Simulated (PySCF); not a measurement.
Se (SMILES [Se-]), charge -1, doublet (in this run its highest filled SCF level lies above zero, so its values depend strongly on the basis, on diffuse functions most of all); M06/def2-SVP run with PySCF.

Starting point, a job that works:

The PySCF input:
```python
from pyscf import gto, scf, dft

mol = gto.M(
    atom='''
Se    0.000000    0.000000    0.000000
''',
    basis='def2-svp',
    charge=-1,
    spin=1,
    verbose=5,
)

mf = dft.UKS(mol)
mf.xc = 'm06'
mf.kernel()
mf.analyze()
```

It converges to -2401.16038 Eh.

Edit:
```diff
 mf = dft.UKS(mol)
-mf.xc = 'm06'
+mf.XC = 'm06'
 mf.kernel()
```

Q: Predict the outcome of the edited job.

A: The functional was set on a name that is no attribute, so the default LDA ran. The run doesn't converge: `SCF not converged.`.

Edit:
```diff
 mf = dft.UKS(mol)
-mf.xc = 'm06'
+mf.xc = 'm006'
 mf.kernel()
```

Q: Predict the outcome of the edited job.

A: The functional is misspelt as m006. The program stops before any SCF cycle: `KeyError: "LibXCFunctional: name 'M006' not found."`.

Edit:
```diff
     basis='def2-svp',
-    charge=-1,
+    charge=0,
     spin=1,
```

Q: What does the program do after this edit?

A: The charge was typed as 0. The program stops before any SCF cycle: `RuntimeError: Electron number 34 and spin 1 are not consistent`.

Edit:
```diff
 mf = dft.UKS(mol)
-mf.xc = 'm06'
+mf0 = mf
+mf = mf0.density_fit(auxbasis='def2-universal-jkfit')
+mf0.xc = 'm06'
 mf.kernel()
```

Q: Predict the outcome of the edited job.

A: xc was set on the first object after density_fit() had made a second one. The run doesn't converge: `SCF not converged.`.
